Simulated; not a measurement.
Consider the ligand exchange at the Si–C bond: `C[N]1[AlH][CH]1[SiH3]` + `C[O][Al]([OH])[F]` → `C[O][Al]([F])[O][SiH3]` + `C[N]1[CH2][AlH]1`.

Calculated with an electronic-structure code (gas phase, PBE0-D4/def2-TZVP geometries, no zero-point term in ΔE). CCSD(T)/CBS is the MP2 limit (def2-TZVPP, def2-QZVPP) plus CCSD(T) − MP2 in def2-TZVPP, frozen cores. This one scheme is used for every species. Functionals use def2-TZVPP. One conformer a species, not always the lowest.

```tsv
level	ΔE (eV)
ωB97M-V	-1.04
B2PLYP	-1.12
r2SCAN	-1.04
PBE0	-1.00
CCSD/def2-TZVPP	-1.11
HF/def2-QZVPP	-1.38
HF/CBS(def2)	-1.39
CCSD/CBS(def2)	-1.10
```

**Question.** What does CCSD(T)/CBS give? (An estimate is asked.)

**Answer.** The program gave: -1.04 eV. The listed levels differ from it by 0.00, -0.08, 0.00, 0.04, -0.07, -0.34, -0.35, -0.06 eV.

Largest T1 diagnostic among the species: 0.015.

In def2-TZVPP, CCSD(T) changes the Hartree–Fock value by +0.30 eV (the triples alone add +0.05 eV) and MP2 changes it by +0.31 eV. From PBE to PBE0 (25 % exact exchange), in def2-TZVPP and without D4, ΔE moves by −0.07 eV. The D4 term adds +0.07 eV with B3LYP and +0.03 eV with PBE0; it sums over pairs of atoms, weighted by their polarisabilities, and B3LYP, whose exchange is more repulsive, gets the larger term.

B3LYP here is the variant with VWN-RPA as its local correlation; programs differ in this.

CCSD(T)/CBS has its own doubt, a few kJ/mol and more with outer-core shells, so smaller differences from it don't rank the levels.

Wall-clock times of runs on species here (9 to 13 atoms): PBE0-D4/def2-TZVPP single point (4 runs), 1.4 to 5 s each on 2 to 4 threads, plus one NVIDIA H100 GPU for one of the runs; PBE0-D4/def2-TZVP vibrational analysis (3 runs), 2.3 to 4.5 min each on 2 to 4 threads. They ran on AMD EPYC 7R13 or Arm Neoverse V2 (where recorded). Some hosts and some GPUs were shared, and the program was a development build.
